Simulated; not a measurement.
F3Lu, singlet, geometry from GFN2-xTB (such geometries of metal compounds can be far from the true shape) (core potentials on Lu).

The input:
Input:
```yaml
crystal:
  periodic: [false, false, false]
  atoms:
    - {symbol: Lu, position_ang: [0.00000000, -0.00000000, 0.00000000]}
    - {symbol: F, position_ang: [-1.59775730, -0.97463938, 0.04652633]}
    - {symbol: F, position_ang: [0.01247464, 1.74527346, -0.67733296]}
    - {symbol: F, position_ang: [1.58528266, -0.77063408, 0.63080664]}
basis:
  gaussian:
    orbitals: def2-TZVP
hamiltonian:
  xc: r2scan
```

Question: What number of basis functions does the program with R2SCAN/def2-TZVP give?

Answer: 189

Question: Estimate the total energy that R2SCAN/def2-TZVP returns for this input.

Answer: -1535.4391 Eh
